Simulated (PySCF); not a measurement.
Geometry:
```json
{"atom": "C1", "x (Å)": "1.826", "y (Å)": "0.211", "z (Å)": "0.029"}
{"atom": "C2", "x (Å)": "0.414", "y (Å)": "-0.265", "z (Å)": "0.020"}
{"atom": "C3", "x (Å)": "0.089", "y (Å)": "-1.627", "z (Å)": "0.036"}
{"atom": "N4", "x (Å)": "-1.144", "y (Å)": "-2.086", "z (Å)": "0.014"}
{"atom": "N5", "x (Å)": "-2.156", "y (Å)": "-1.269", "z (Å)": "-0.019"}
{"atom": "C6", "x (Å)": "-1.962", "y (Å)": "0.029", "z (Å)": "-0.034"}
{"atom": "C7", "x (Å)": "-0.678", "y (Å)": "0.603", "z (Å)": "-0.020"}
{"atom": "C8", "x (Å)": "-0.531", "y (Å)": "2.009", "z (Å)": "-0.046"}
{"atom": "N9", "x (Å)": "-0.436", "y (Å)": "3.151", "z (Å)": "-0.070"}
{"atom": "H10", "x (Å)": "2.250", "y (Å)": "0.116", "z (Å)": "-0.971"}
{"atom": "H11", "x (Å)": "2.427", "y (Å)": "-0.396", "z (Å)": "0.703"}
{"atom": "H12", "x (Å)": "1.886", "y (Å)": "1.256", "z (Å)": "0.327"}
{"atom": "H13", "x (Å)": "0.864", "y (Å)": "-2.380", "z (Å)": "0.068"}
{"atom": "H14", "x (Å)": "-2.849", "y (Å)": "0.646", "z (Å)": "-0.059"}
```

Level of theory: geometry: GFN2-xTB, shielding tensors at PBE0/pcSseg-1 (GIAO), in PySCF 2.14 (no solvent, no relativistic terms, one averaged value for each set of equivalent atoms, one conformer).

Chemical shifts δ = σref − σ; ¹³C (186.93 ppm) against TMS, all at this level.

**Question.** Do the ¹³C shifts follow the atomic charges (in e)? Tabulate both.

**Answer.** 
```csv
atoms,hybridisation,δ (ppm),σ para (ppm),Hirshfeld,IAO,Mulliken,ESP-fitted
C3,sp2,157.1,-218,+0.02,-0.04,+0.18,+0.27
C6,sp2,155.5,-212,+0.03,-0.01,+0.27,+0.43
C2,sp2,144.6,-220,+0.04,+0.04,-0.29,+0.23
C8,sp,120.9,-194,+0.09,+0.13,+0.10,+0.37
C7,sp2,115.8,-189,+0.01,-0.07,-0.20,-0.26
C1,sp3,19.3,-79,-0.11,-0.44,-0.09,-0.64
```

Correlation coefficients of δ with charge over these carbons: Hirshfeld +0.82, IAO +0.85, Mulliken +0.32, ESP-fitted +0.88; with the paramagnetic shielding -0.99. Among the 4 sp2 carbons alone: Hirshfeld +0.49, IAO +0.47, Mulliken +0.68, ESP-fitted +0.96. With so few points, grouped by hybridisation, these coefficients are fragile. Charge is one influence among several: hybridisation and low-lying excitations act through the paramagnetic term.

Shifts are as computed. Against solution values, carbons near 30 ppm lie about +3 ppm off and those near 130 ppm about +5 ppm. Of 1211 compounds with measured shifts, 218 miss one by over three times the rms of a fit or turn the order of signals round; such compounds aren't used in these exercises.

Timing: the PBE0/pcSseg-1 NMR shielding run behind this (14 atoms in its input) needed 41 s on one thread (processor not recorded).
